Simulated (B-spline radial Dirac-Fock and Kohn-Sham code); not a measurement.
Atomic neptunium: differential elastic cross section for electrons at 50 keV

Calculated with a radial finite-basis atomic code, using relativistic (Dirac) partial waves in the static field of the Dirac-Fock atom with Furness-McCarthy exchange, without polarisation or absorption potentials.

```
θ (°)  dσ/dΩ (Å²/sr)  Sherman function
    0            334             0.000
    1           88.7             0.000
    2           22.9             0.000
    3           8.08             0.000
    5           1.83             0.000
    7          0.659             0.000
   10          0.217             0.000
   15         0.0608            -0.002
   20         0.0246            -0.004
   25         0.0117             0.000
   30        0.00624             0.011
   40        0.00233             0.056
   50        0.00112             0.100
   60       0.000648             0.097
   70       0.000431             0.022
   80       0.000319            -0.107
   90       0.000256            -0.252
  100       0.000220            -0.374
  110       0.000199            -0.449
  120       0.000186            -0.472
  130       0.000179            -0.448
  140       0.000176            -0.389
  150       0.000174            -0.307
  160       0.000173            -0.211
  170       0.000173            -0.107
  180       0.000173             0.000
```

The total elastic cross section is 0.480 Å², the first transport cross section 0.00543 Å² and the second, weighted with (3/2) sin²θ, 0.0106 Å². The mean deflection is ⟨1 − cos θ⟩ = 0.0113, and 0.26 % of the collisions scatter beyond 90°.
